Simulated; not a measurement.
Reactions of `B[SiH2]N[SiH3]`.

Program: an electronic-structure code. Geometries: PBE0-D4/def2-TZVP. ΔE: electronic, gas phase. CCSD(T)/CBS adds triple-zeta CCSD(T) − MP2 to the extrapolated MP2 energy (def2 sets, frozen cores). This one scheme is used for every species, atoms too. Functionals use def2-TZVPP. B3LYP here is the variant with VWN-RPA as its local correlation; programs differ in this. Open shells (•) are unrestricted, without spin–orbit coupling. Spin–orbit coupling would lower the free atoms: a little for B, Si. Each species was taken in one conformer, which may not be the lowest. Close contacts that the SMILES don't draw, and that count in the energies: H···Al 1.98 Å in `[CH3][AlH][SiH2]S[SiH3]`.

```json
{"reaction": "`B[SiH2]N[SiH3]` + HCl → `B[SiH2]Cl` + `N[SiH3]`", "B2PLYP (kJ/mol)": "-44", "B3LYP-D4 (kJ/mol)": "-41"}
{"reaction": "`B[SiH2]N[SiH3]` → B• + 8 H• + N• + 2 Si•", "B2PLYP (kJ/mol)": "3748", "B3LYP-D4 (kJ/mol)": "3805"}
{"reaction": "`B[SiH2]N[SiH3]` + `[NH2][AlH2]` → `B[NH][AlH2]` + `[SiH3]N[SiH3]`", "B2PLYP (kJ/mol)": "-158", "B3LYP-D4 (kJ/mol)": "-154"}
{"reaction": "`B[SiH2]N[SiH3]` + `OCO` → `BOCO` + `[SiH3]N[SiH3]`", "B2PLYP (kJ/mol)": "-172", "B3LYP-D4 (kJ/mol)": "-168"}
{"reaction": "`B[SiH2]N[SiH3]` + `[CH3][AlH][SiH2]S` → `[CH3][AlH][SiH2]S[SiH3]` + `B[SiH2]N`", "B2PLYP (kJ/mol)": "-17", "B3LYP-D4 (kJ/mol)": "-22"}
{"reaction": "`B[SiH2]N[SiH3]` + `C=CC[SiH3]` → `C=C([SiH3])C[SiH3]` + `B[SiH2]N`", "B2PLYP (kJ/mol)": "61", "B3LYP-D4 (kJ/mol)": "57"}
{"reaction": "`B[SiH2]N[SiH3]` → `[SiH3]BN[SiH3]`", "B2PLYP (kJ/mol)": "-92", "B3LYP-D4 (kJ/mol)": "-95"}
{"reaction": "`B[SiH2]N[SiH3]` + `C=N` → `C=N[SiH2]N[SiH3]` + BH₃", "B2PLYP (kJ/mol)": "-72", "B3LYP-D4 (kJ/mol)": "-71"}
{"reaction": "`B[SiH2]N[SiH3]` + `O[BH][AlH2]` → `B[SiH2][B](O)[AlH2]` + `N[SiH3]`", "B2PLYP (kJ/mol)": "75", "B3LYP-D4 (kJ/mol)": "67"}
{"reaction": "`B[SiH2]N[SiH3]` + H₂O → `O[SiH2]N[SiH3]` + BH₃", "B2PLYP (kJ/mol)": "-134", "B3LYP-D4 (kJ/mol)": "-128"}
```

**Question.** Give the CCSD(T)/CBS values in the same order. (Best estimate.)

**Answer.** Computed: -40, 3786, -152, -164, -26, 58, -90, -69, 72, -126 kJ/mol.

Largest T1 diagnostic: 0.020, for `B[SiH2][B](O)[AlH2]`.

Wall-clock times of runs on species here (2 to 15 atoms): PBE0-D4/def2-TZVPP single point (22 runs), 0.2 to 5.5 s each on 2 to 4 threads; B3LYP-D4/def2-TZVPP single point (22 runs), 0.25 to 8.5 s each on 2 to 4 threads; PBE0-D4/def2-TZVP relaxation (22 runs), 0.65 to 99 s each on 2 to 4 threads; CCSD(T)/def2-TZVPP single point (22 runs), 0.25 s to 14 min each on 2 to 4 threads, plus one NVIDIA H100 GPU for one of the runs; PBE0-D4/def2-TZVP vibrational analysis (17 runs), 0.8 s to 4.7 min each on 2 to 4 threads. They ran on various AMD EPYC, Arm Neoverse and Intel Xeon processors (where recorded). Some hosts and some GPUs were shared, so the times are rough. The program was a development build.
